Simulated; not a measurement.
Reactions of `BC(F)[SiH2][SiH3]`.

Gas-phase electronic energies from the program, PBE0-D4/def2-TZVP geometries. CBS: MP2 limit from def2 TZ/QZ plus the TZ coupled-cluster correction, frozen cores. This one scheme is used for every species. Double bonds are as drawn, so ΔE can hold a change between cis and trans. Functionals use def2-TZVPP. For Ge, Se outer-core shells are correlated without core-valence functions, which leaves a few kJ/mol of doubt a bond. Scalar relativity is left out up to krypton. Each species was taken in one conformer, which may not be the lowest.

```json
{"reaction": "`BC(F)[SiH2][SiH3]` + H–F → `FC(F)[SiH2][SiH3]` + BH₃", "PBE-D4 (kcal/mol)": "22.0", "PBE0-D4 (kcal/mol)": "21.4", "ωB97X-V (kcal/mol)": "16.6"}
{"reaction": "`BC(F)[SiH2][SiH3]` + `O[SiH](O)[SiH3]` → `O[SiH](O)[SiH2][SiH3]` + `BC(F)[SiH3]`", "PBE-D4 (kcal/mol)": "-1.3", "PBE0-D4 (kcal/mol)": "-1.7", "ωB97X-V (kcal/mol)": "-2.0"}
{"reaction": "`BC(F)[SiH2][SiH3]` + `N[SiH]([SiH3])O[SiH3]` → `BO[SiH](N)[SiH3]` + `FC([SiH3])[SiH2][SiH3]`", "PBE-D4 (kcal/mol)": "-1.9", "PBE0-D4 (kcal/mol)": "-1.4", "ωB97X-V (kcal/mol)": "-2.0"}
{"reaction": "`BC(F)[SiH2][SiH3]` + `C=C=NC` → `BCN=C=C` + `FC[SiH2][SiH3]`", "PBE-D4 (kcal/mol)": "6.4", "PBE0-D4 (kcal/mol)": "5.2", "ωB97X-V (kcal/mol)": "3.5"}
{"reaction": "`BC(F)[SiH2][SiH3]` + `CO[SiH](O)F` → `BO[SiH](O)F` + `CC(F)[SiH2][SiH3]`", "PBE-D4 (kcal/mol)": "-39.4", "PBE0-D4 (kcal/mol)": "-41.2", "ωB97X-V (kcal/mol)": "-42.8"}
{"reaction": "`BC(F)[SiH2][SiH3]` + `NBF` → `FBN[SiH3]` + `BC(F)[SiH3]`", "PBE-D4 (kcal/mol)": "-3.9", "PBE0-D4 (kcal/mol)": "-5.5", "ωB97X-V (kcal/mol)": "-9.3"}
{"reaction": "`BC(F)[SiH2][SiH3]` + `NC[SeH]` → `BC(F)[SiH3]` + `NC([SiH3])[SeH]`", "PBE-D4 (kcal/mol)": "6.1", "PBE0-D4 (kcal/mol)": "5.8", "ωB97X-V (kcal/mol)": "3.7"}
{"reaction": "`BC(F)[SiH2][SiH3]` + `N/C(F)=C/[SiH3]` → `B/C=C(/N)F` + `FC([SiH3])[SiH2][SiH3]`", "PBE-D4 (kcal/mol)": "-4.9", "PBE0-D4 (kcal/mol)": "-4.8", "ωB97X-V (kcal/mol)": "-5.0"}
{"reaction": "`BC(F)[SiH2][SiH3]` + `BC(=C)C` → `BC(=C)[SiH2][SiH3]` + `BC(C)F`", "PBE-D4 (kcal/mol)": "2.5", "PBE0-D4 (kcal/mol)": "0.7", "ωB97X-V (kcal/mol)": "-1.2"}
{"reaction": "`BC(F)[SiH2][SiH3]` + `F[SiH2][GeH3]` → `[SiH3][SiH2][GeH3]` + `BC(F)[SiH2]F`", "PBE-D4 (kcal/mol)": "-3.2", "PBE0-D4 (kcal/mol)": "-4.1", "ωB97X-V (kcal/mol)": "-4.8"}
```

(1) Give the CCSD(T)/CBS values in the same order. (Estimate.)

Largest T1 diagnostic: 0.014, for `BC(F)[SiH2][SiH3]`.

## Answers

(1) Computed: 20.8, -2.0, -1.6, 3.8, -44.3, -9.8, 3.0, -4.4, -1.3, -4.7 kcal/mol.

Wall-clock times of runs on species here (2 to 14 atoms): PBE-D4/def2-TZVPP single point (28 runs), 0.2 to 4.3 s each on 2 to 4 threads, plus one NVIDIA H100 GPU for 2 of the runs; wB97X-V/def2-TZVPP single point (28 runs), 0.4 to 14 s each on 2 to 4 threads, plus one NVIDIA H100 GPU for 2 of the runs; PBE0-D4/def2-TZVP relaxation (28 runs), 0.76 s to 1.9 min each on 2 to 4 threads, plus one NVIDIA H100 GPU for 3 of the runs; PBE0-D4/def2-TZVP vibrational analysis (17 runs), 1.2 s to 5.1 min each on 2 to 4 threads, plus one NVIDIA H100 GPU for one of the runs. They ran on various AMD EPYC, Arm Neoverse and Intel Xeon processors (where recorded). Some hosts and some GPUs were shared, so the times are rough. The program was a development build.
